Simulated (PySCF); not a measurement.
Positional isomers: benzothiophene methyl+silyl. All species are isolated molecules in the gas phase. Strings in code marks are SMILES.

Method: PySCF with M06-2X/def2-TZVP // B3LYP-D3(BJ)/def2-SVP. All candidates: neutral, multiplicity 1. Excitations are Tamm–Dancoff values on a coarser integration grid. The basis has no diffuse functions, so Rydberg states are missing or too high.

```yaml
dipole_moment: 0.82 D
brightest of the four lowest singlets (TDA): 5.85 eV
HOMO–LUMO gap: 7.01 eV
```

Name which member has these values.
A) `Cc1cc2cc([SiH3])ccc2s1`
B) `Cc1cc2c([SiH3])cccc2s1`
C) `Cc1cc2cccc([SiH3])c2s1`
D) `Cc1ccc([SiH3])c2ccsc12`

B, `Cc1cc2c([SiH3])cccc2s1`. The others give `Cc1ccc([SiH3])c2ccsc12`: 0.72 D, 6.02 eV, 6.99 eV; `Cc1cc2cc([SiH3])ccc2s1`: 1.58 D, 5.85 eV, 7.22 eV; `Cc1cc2cccc([SiH3])c2s1`: 1.65 D, 5.80 eV, 7.14 eV
